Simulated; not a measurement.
Ionisation ladder of actinium, from Ac XLV to Ac LXVI. Each ion is in the ground configuration listed by NIST, and IE = E(next ion) - E(this ion). Method: Dirac Kohn-Sham, exchange-only PBE, spin-unpolarised, spherical densities, finite nucleus; open shells fill j = l - 1/2 first; Fermi nuclear charge, rms radius 5.6697 fm; computed with a radial shooting solver on a logarithmic mesh with Libxc functionals.

species,configuration,E (hartree),"IE, Delta-SCF (eV)",-e(HOMO) (eV),HOMO,<r> HOMO (bohr),"IE, NIST (eV)",kind,error (eV)
Ac XLV,[Kr] 4d9,-24534.3455,2364.7,2330.7,4d5/2,0.336,2362,theory,+2.7
Ac XLVI,[Kr] 4d8,-24447.4453,2433.0,2398.8,4d5/2,0.334,2430,theory,+3.0
Ac XLVII,[Kr] 4d7,-24358.0325,2502.0,2467.4,4d5/2,0.332,2503,theory,-1.0
Ac XLVIII,[Kr] 4d6,-24266.0864,2571.5,2536.6,4d5/2,0.330,2572,theory,-0.5
Ac XLIX,[Kr] 4d5,-24171.5862,2641.5,2606.4,4d5/2,0.328,2639,theory,+2.5
Ac L,[Kr] 4d4,-24074.5116,2763.6,2727.5,4d3/2,0.319,2762,theory,+1.6
Ac LI,[Kr] 4d3,-23972.9515,2836.2,2799.8,4d3/2,0.317,2833,theory,+3.2
Ac LII,[Kr] 4d2,-23868.7228,2909.4,2872.7,4d3/2,0.315,2908,theory,+1.4
Ac LIII,[Kr] 4d1,-23761.8060,2983.0,2946.1,4d3/2,0.313,2980,theory,+3.0
Ac LIV,[Kr],-23652.1817,3268.3,3232.8,4p3/2,0.325,3264,theory,+4.3
Ac LV,[Ar] 3d10 4s2 4p5,-23532.0754,3339.4,3303.8,4p3/2,0.324,3334,theory,+5.4
Ac LVI,[Ar] 3d10 4s2 4p4,-23409.3552,3410.7,3375.0,4p3/2,0.322,3409,theory,+1.7
Ac LVII,[Ar] 3d10 4s2 4p3,-23284.0131,3482.2,3446.5,4p3/2,0.321,3479,theory,+3.2
Ac LVIII,[Ar] 3d10 4s2 4p2,-23156.0427,3824.4,3785.6,4p1/2,0.296,3811,theory,+13.4
Ac LIX,[Ar] 3d10 4s2 4p1,-23015.4997,3902.1,3863.2,4p1/2,0.295,3893,theory,+9.1
Ac LX,[Ar] 3d10 4s2,-22872.0992,4113.6,4075.3,4s1/2,0.299,4093,theory,+20.6
Ac LXI,[Ar] 3d10 4s1,-22720.9290,4190.6,4152.0,4s1/2,0.298,4175,semi-emp.,+15.6
Ac LXII,[Ar] 3d10,-22566.9269,6767.5,6686.0,3d5/2,0.141,6767,theory,+0.5
Ac LXIII,[Ar] 3d9,-22318.2257,6931.4,6849.2,3d5/2,0.140,6923,theory,+8.4
Ac LXIV,[Ar] 3d8,-22063.5009,7096.8,7013.9,3d5/2,0.139,7088,theory,+8.8
Ac LXV,[Ar] 3d7,-21802.6997,7263.5,7179.9,3d5/2,0.139,7265,theory,-1.5
Ac LXVI,[Ar] 3d6,-21535.7704,7431.7,7347.4,3d5/2,0.138,7430,theory,+1.7

Reference values: NIST Atomic Spectra Database (exp. = measured, semi-emp. = semi-empirical, theory = theoretical value adopted there). The ionisation energy per charge of the ion left behind rises most, in proportion, at Ac LXII ([Ar] 3d10), from 68.699 to 109.15 eV. Spin polarisation and multiplet splitting are left out, so open shells lie too high by an amount that depends on their filling.

Beside tabulated values, note that spin-unpolarised runs miss the spin-polarisation part of the exchange energy of open shells.

Run times: 23 timed runs behind this took 0.06 to 0.09 s of wall time each (median 0.08 s), on one thread (processor not recorded).
